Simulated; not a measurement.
Au(CO)(SH) (CHAuOS). Total charge 0; singlet. Geometry PBE-D4/def2-TZVP.

```xyz
5

Au   -0.243   -0.077   -0.044
C     0.033    1.215   -1.425
O     0.218    1.993   -2.246
S    -0.620   -1.620    1.578
H     0.612   -1.511    2.137
```

In the def2 sets Au takes a core potential; there is no spin–orbit coupling. LC-ωPBE has ω = 0.4 bohr⁻¹.

(1) Estimate the orbital energies around the gap (eV) with PBE-D4/def2-TZVP, r2SCAN-D4/def2-TZVP, PBE0-D4/def2-SVP, r2SCAN0-D4/def2-TZVP, LC-ωPBE/def2-TZVP.

## Answers

(1) 
```csv
orbital,PBE-D4/def2-TZVP,r2SCAN-D4/def2-TZVP,PBE0-D4/def2-SVP,r2SCAN0-D4/def2-TZVP,LC-ωPBE/def2-TZVP
HOMO−13,-29.73,-31.27,-33.02,-34.27,-36.19
HOMO−12,-17.72,-18.44,-19.75,-20.27,-23.08
HOMO−11,-15.48,-16.27,-17.61,-18.31,-20.96
HOMO−10,-13.33,-13.89,-15.47,-15.80,-18.53
HOMO−9,-12.57,-13.01,-14.53,-14.78,-17.80
HOMO−8,-12.53,-12.99,-14.53,-14.78,-17.80
HOMO−7,-10.29,-10.66,-11.68,-11.97,-14.46
HOMO−6,-9.53,-9.87,-11.08,-11.32,-13.77
HOMO−5,-8.96,-9.27,-10.30,-10.56,-12.95
HOMO−4,-8.47,-8.84,-10.12,-10.41,-12.87
HOMO−3,-8.47,-8.84,-10.11,-10.40,-12.85
HOMO−2,-8.20,-8.51,-9.44,-9.72,-12.10
HOMO−1,-7.26,-7.48,-8.18,-8.43,-10.72
HOMO,-5.83,-6.03,-6.66,-6.96,-9.29
LUMO,-3.24,-3.09,-2.32,-2.28,-0.22
LUMO+1,-3.02,-2.89,-2.13,-2.11,-0.04
LUMO+2,-0.47,-0.11,0.72,0.68,2.51
LUMO+3,-0.05,0.36,0.94,0.98,2.63
LUMO+4,0.18,0.62,1.15,1.16,2.70
LUMO+5,0.19,0.63,1.62,1.49,2.87
```

Wall times with 5 atoms in the input: PBE0-D4/def2-SVP single point, 0.8 s; PBE-D4/def2-TZVP single point, 1.1 s; LC-wPBE/def2-TZVP single point, 1.4 s; r2SCAN-D4/def2-TZVP single point, 2.4 s; r2SCAN0-D4/def2-TZVP single point, 2.6 s. They ran on 4 threads of Arm Neoverse V2. This isn't a like-for-like benchmark. The hosts were shared, so the times are rough. The program was a development build.
